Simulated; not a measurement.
Initial-state core-level shifts of the curium ion Cm+ when its valence configuration changes from [Rn] 5f7 7s2. Calculated with a radial shooting solver on a logarithmic mesh with Libxc functionals: scalar-relativistic Kohn-Sham, PBE, spin-polarised, spherical densities, finite nucleus; open shells are filled with parallel spins first (spin-orbit coupling, left out, can overturn this in heavy ions); Fermi nuclear charge, rms radius 5.8153 fm. Shifts are changes of the shell-averaged eigenvalues in eV (positive: less bound); the change of the density at the nucleus, which sets a Mossbauer isomer shift, is in e/bohr^3, on a base of 9.651e+06.

5f7 7p2: 2s -2.857; 3p -2.849; 5d -2.846; 6p -2.727; density at nucleus -531.2
5f7 6d1 7s1: 2s +1.534; 3p +1.490; 5d +1.552; 6p +1.572; density at nucleus -268.9
5f5 6d3 7s1: 2s -9.610; 3p -10.462; 5d -8.957; 6p -3.389; density at nucleus +58.6
5f8 7s1: 2s +6.195; 3p +6.452; 5d +6.078; 6p +3.950; density at nucleus -401.2
5f6.5 7s0.5 7p2: 2s -6.402; 3p -6.561; 5d -6.257; 6p -4.727; density at nucleus -303.9
5f6.5 6d1 7s1 7p0.5: 2s -2.649; 3p -2.855; 5d -2.520; 6p -1.159; density at nucleus -178.1
5f6 6d1 7s2: 2s -5.640; 3p -6.020; 5d -5.366; 6p -2.641; density at nucleus +185.1
5f7 7s1.5 7p0.5: 2s -0.735; 3p -0.737; 5d -0.728; 6p -0.683; density at nucleus -119.8
5f6 7s2 7p1: 2s -8.870; 3p -9.206; 5d -8.562; 6p -5.631; density at nucleus +257.8

Time and hardware: 10 timed runs behind this took 0.36 to 0.41 s of wall time each (median 0.38 s), on one thread (processor not recorded).
